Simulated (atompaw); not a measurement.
# Building the PAW (atompaw) potential for silver (Ag) (PBEsol, scalar-relativistic).

The input file (atompaw 4.2.0.5):

```
Ag 47
GGA-PBESOL scalarrelativistic loggrid 1500 logderivrange -3 5 201
5 5 4 0 0 0
5 0 1
5 1 0
0 0 0
c
c
c
c
v
c
c
c
v
c
v
2
3.00 2.55 2.90 2.90
y
0.25
n
y
0.9
n
y
0.05
n
custom rrkj gramschmidtortho besselshape
bessel
3.00
3.00
3.00
3.00
2.05
2.05
PWSCFOUT
UPFDX 0.0125d0 UPFXMIN -7.d0 UPFZMESH 47.d0
END
```

Command:

```bash
atompaw < Ag.input > Ag.log
```

The program printed (summary file):

```
Completed calculations for Ag (AE)

 Exchange-correlation type: GGA, Perdew-Burke-Ernzerhof modified (PBEsol)

 Radial integration grid is logarithmic
 r0 =   1.8425370E-04 h =   8.6599239E-03   n =      1500 rmax =   8.0000000E+01

 Scalar relativistic calculation

 AEatom converged in  31 iterations
   nz     =  47.00
   delta  =       4.697485322019E-17

 All Electron Orbital energies:
  n  l      occupancy      energy
  1  0      2.0000000E+00 -1.8607141E+03
  2  0      2.0000000E+00 -2.7398096E+02
  3  0      2.0000000E+00 -5.0209681E+01
  4  0      2.0000000E+00 -6.9800707E+00
  5  0      1.0000000E+00 -3.2495003E-01
  2  1      6.0000000E+00 -2.4579766E+02
  3  1      6.0000000E+00 -4.0954580E+01
  4  1      6.0000000E+00 -4.3006720E+00
  5  1      0.0000000E+00 -4.9134021E-02
  3  2      1.0000000E+01 -2.6348722E+01
  4  2      1.0000000E+01 -5.4778966E-01

 Total energy
   Total                    :   -10627.00720815324348

 ---
 Completed calculations for Ag (SC)

 Exchange-correlation type: GGA, Perdew-Burke-Ernzerhof modified (PBEsol)

 Radial integration grid is logarithmic
 r0 =   1.8425370E-04 h =   8.6599239E-03   n =      1500 rmax =   8.0000000E+01

 Scalar relativistic calculation

 SCatom converged in   1 iterations
   nz     =  47.00
   delta  =       7.583392613804E-17

 Valence Electron Orbital energies:
  n  l      occupancy      energy
   5  0      1.0000000E+00 -3.2495003E-01
   5  1      0.0000000E+00 -4.9134017E-02
   4  2      1.0000000E+01 -5.4778966E-01

 Total energy
   Total                    :   -10627.00720815324166
   Valence                  :     -350.04506330008491

 PAW parameters:
       lmax =            2
         rc =    3.0037348071177075
        irc =         1121
   rc_shape =    2.5701582501582094
    rc_vloc =    2.9014615491587605
    rc_core =    2.9014615491587605
   Vloc: truncated form - Vps(r)=A.sin(qr)/r for r<rc
   Projector type: RRKJ pseudization + Gram-Schmidt ortho.
   Bessel compensation charge shape zeroed at   2.5702E+00

 Number of basis functions     6
 No.   n  nodes  l      Energy         Cp coeff         Occ
  1    5    4    0   -0.3249500E+00  0.1000000E+01  0.1000000E+01
  2  999    5    0    0.2500000E+00  0.3191337E-01  0.0000000E+00
  3    5    3    1   -0.4913402E-01  0.1000000E+01  0.0000000E+00
  4  999    4    1    0.9000000E+00  0.1008723E+00  0.0000000E+00
  5    4    1    2   -0.5477897E+00  0.1000000E+01  0.1000000E+02
  6  999    2    2    0.5000000E-01  0.5076490E-01  0.0000000E+00

 Eigenvalues of overlap operator (in the basis of projectors):
    1        1.31411008E-01
    2        5.47324583E-01
    3        8.13228722E-01
    4        1.11853980E+00
    5        5.50536045E+00
    6        6.52489189E+00

 Orbital leakage outside PAW augmentation regions
   orb  is_core?  %out_of_sphere
   1 0    T           0.00
   2 0    T           0.00
   3 0    T           0.00
   4 0    T           0.00
   5 0    F          47.31
   2 1    T           0.00
   3 1    T           0.00
   4 1    T           0.03
   5 1    F          83.98
   3 2    T           0.00
   4 2    F           3.34

 Summary of PAW energies
   Total valence energy     :   -350.04506457693611
   Smooth energy            :     35.31754415886007
   One center               :   -385.36260873579619
   Smooth kinetic           :     26.30016873686792
   Vloc energy              :      9.88856327487841
   Smooth exch-corr         :     -5.91653601649755
   One-center xc            :   -287.12804574908637
```

The run took about 3 s on one core of a shared server CPU.
